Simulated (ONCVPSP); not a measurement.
**Gd: excitation energies, all-electron against ONCV**

Gd (Z = 64), optimised norm-conserving Vanderbilt (ONCV), made with ONCVPSP 4.0.1 (PBE, scalar-relativistic). Core [Kr] 4d10, reference 4f7 5s2 5p6 5d1 6s2. Waves: 5s+6s: rc 2.05 bohr, ncon 3, nbas 6, qcut 4.8 1/bohr, 2 projectors; 5p: rc 2.25 bohr, ncon 5, nbas 9, qcut 5 1/bohr, 2 projectors, debl 2.2 Ha; 5d: rc 3.20 bohr, ncon 3, nbas 7, qcut 5.3 1/bohr, 1 projector; 4f: rc 1.00 bohr, ncon 4, nbas 8, qcut 18.9 1/bohr, 2 projectors, debl 3.1 Ha. Local part: polynomial inside 0.75 bohr (lpopt 1, dvloc0 1 Ha). Core correction: Teter function, fcfact 3.25, rcfact 1.75.

Energies are relative to the spin-unpolarised reference configuration 4f7 5s2 5p6 5d1 6s2; without spin polarisation the order of configurations can differ from experiment. Not all tests gave a result: 1 of 4 tests not solved or not reliable.

| valence configuration | charge | ΔE all-electron (eV) | error AE − PS (meV) |
| --- | --- | --- | --- |
| 4f7 5s2 5p6 5d1 6s1 | +1 | 6.645 | -2.5 |
| 4f7 5s2 5p6 5d1 6s0 | +2 | 18.745 | -12 |
| 4f7 5s2 5p6 5d2 6s1 | 0 | 1.770 | -6.8 |

Levels in the configuration 4f7 5s2 5p6 5d1 6s0:

| level | all-electron (eV) | pseudo (eV) |
| --- | --- | --- |
| 4f | -22.465 | -22.534 |
| 5s | -63.517 | -63.534 |
| 5p | -40.983 | -40.983 |
| 5d | -15.178 | -15.177 |

Note: ghosts flagged at negative energy: s at -265.9 eV, p at -19.4 eV; GHOST(+) flagged for d at 41.7 eV. A true bound ghost makes a file unfit for plane-wave use.

The ONCVPSP run behind this needed 8.5 s on one thread (processor not recorded).
